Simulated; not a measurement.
Values are calculated unless marked as measured or tabulated.
Removal energies from the lawrencium ion Lr8+, [Hg] 5f(5/2: 6, 7/2: 4) 6p(1/2: 2, 3/2: 3), by Delta-SCF beside the eigenvalue of the level emptied. Level of theory: Dirac Kohn-Sham, relativistic LDA (MacDonald-Vosko exchange, VWN5 correlation), spin-unpolarised, spherical densities, finite nucleus; Fermi nuclear charge, rms radius of each element as measured or else 0.836 A^(1/3) + 0.57 fm (a radial shooting solver on a logarithmic mesh with Libxc functionals). Sub-shells are occupied by j as written (lower j first in brackets).

removed from                         final configuration  Delta-SCF (eV)  -eigenvalue (eV)
6p3/2         [Hg] 5f(5/2: 6, 7/2: 4) 6p(1/2: 2, 3/2: 2)          139.34            131.23
5f7/2         [Hg] 5f(5/2: 6, 7/2: 3) 6p(1/2: 2, 3/2: 3)          141.96            130.84
5f5/2         [Hg] 5f(5/2: 5, 7/2: 4) 6p(1/2: 2, 3/2: 3)          145.34            134.09
6p1/2         [Hg] 5f(5/2: 6, 7/2: 4) 6p(1/2: 1, 3/2: 3)          165.08            155.99

Timing: 5 timed runs behind this took 0.26 to 0.27 s of wall time each (median 0.27 s), on one thread (processor not recorded).
